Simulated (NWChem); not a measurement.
System: InNH3ClF2; SMILES of its parts N.[F][In]([F])[Cl]

```xyz
8

In     0.1862    -0.1547     0.0000
F      0.6685    -1.0718     1.6646
F      0.6685    -1.0718    -1.6646
Cl    -0.0378     2.1729     0.0000
N     -1.9547    -0.9615     0.0000
H     -2.6793    -0.2433     0.0000
H     -2.0756    -1.5465    -0.8286
H     -2.0756    -1.5465     0.8286
```
Atoms are numbered in this order, from 1.

Computed with NWChem. The geometry was optimised at PBE0/def2-SVP. Not confirmed as a minimum by frequencies. def2 effective core potentials on In; no spin-orbit coupling.

**Question.** Estimate the computed values for B97-2/def2-SVP. Quantities: highest occupied level (eV); orbital gap (eV); dipole (D).

**Answer.** 
- highest occupied level (eV) = -8.41
- orbital gap (eV) = 6.81
- dipole (D) = 6.10
